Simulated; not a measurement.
A geometry optimisation was started from the structure below. [SiH2]+, start shape: bent 90.

```xyz
3

Si     0.0000     0.0000    -0.6728
H      1.0092     0.0000     0.3364
H     -1.0092     0.0000     0.3364
```
Charge +1, spin multiplicity 2.

**Question.** Where does a relaxation with frozen-core CCSD(T)/def2-TZVP, unrestricted as run take it?

**Answer.** After 5 energy evaluations the energy has fallen by 13.5 kcal/mol and the intended bonds are there, in a shape that is bent, 120°. The end point (C2v): minimum.

Final distances Si1–H2 1.484 Å, Si1–H3 1.484 Å; angles at Si1 120°.

At the end point <S²> of the reference = 0.76. Bonds are judged by distance (1.2 times the sum of covalent radii, 1.32 for bridging hydrogen, 1.5 where pieces are held stiffly; atoms across a flat four-ring of two O, N, S or halogen bridges, and doubly bridged s-block atoms, are not joined).
